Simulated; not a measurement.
The same path of BClFH$_{6}$NSi (11 atoms, charge 0, multiplicity 1) was run twice with different band settings. Lost on the way: B1–H2, N5–H11. Made: H2–H11.

These are results of RKS B3LYP-D4/6-31G* in the program, not measurements.

Relaxed end points:

```xyz
11
Properties=species:S:1:pos:R:3
B 0.081 -0.090 0.299
H 0.251 0.576 1.288
Cl 1.398 0.237 -0.999
F -1.191 -0.099 -0.216
N 0.357 -1.680 0.737
H 0.447 -2.209 -0.136
Si 1.787 -1.946 1.846
H 1.857 -3.403 2.119
H 2.989 -1.469 1.144
H 1.488 -1.197 3.081
H -0.513 -1.997 1.176
```

```xyz
11
Properties=species:S:1:pos:R:3
B 0.552 -0.533 -0.488
H -1.665 -0.407 2.760
Cl 1.744 0.794 -0.519
F -0.498 -0.448 -1.301
N 0.728 -1.629 0.370
H 0.000 -2.335 0.312
Si 2.048 -1.946 1.500
H 1.723 -3.252 2.130
H 3.349 -2.042 0.793
H 2.131 -0.892 2.540
H -1.163 -0.587 2.242
```

Common settings: movable images 5; climbing image yes; spring 5.0 eV/Å²; optimiser quadratic models (default); start path through a guess of the saddle point; iteration limit 60; end points relaxed.

| run | force threshold |
| --- | --- |
| 1 | 0.05 eV/Å |
| 2 | 0.5 eV/Å |

Question: What does each run give, and how far can it be trusted?

Answer: Run 1: converged after 22 iterations, highest image 1.803 eV above the first end. Beside the main top the profile has a ripple of under 15 meV (maxima at images 1, 3), which may be a very shallow well or noise. Neighbouring images differ by up to 1.9 eV, so the band resolves the path poorly. A vibrational analysis at the climbing image gives one clearly imaginary mode, 1527i cm⁻¹: a first-order saddle point.
Run 2: converged after 19 iterations, highest image 1.817 eV above the first end. The threshold of 0.5 eV/Å is loose, so the images may lie well off the minimum-energy path. A structure lower than the first end lies on the path between it and the top, so the climb from that side starts below the end, which may itself be a saddle point or a shallow side well. Neighbouring images differ by up to 1.9 eV, so the band resolves the path poorly. The order of the stationary point at the top wasn't checked.
The orbitals stay closed-shell, which can raise the energy where a bond breaks towards radicals; this wasn't checked here.

Wall-clock times: B3LYP-D4/6-31G* relaxation (2 runs, 11 atoms), 52 s to 1.9 min each; B3LYP-D4/6-31G* vibrational analysis, 2.2 min; B3LYP-D4/6-31G* path search (2 runs, 11 atoms), 4.5 to 5.4 min each. They ran on 2 threads of Arm Neoverse V1. Launch command: `dft run input.yaml --threads 2 --pin off --max-ram 3072MiB --backend cpu --events-out ev --progress --plain --runs-dir out`. Each time covers all that its run computed. The hosts were shared, so the times are rough. The program was a development build.
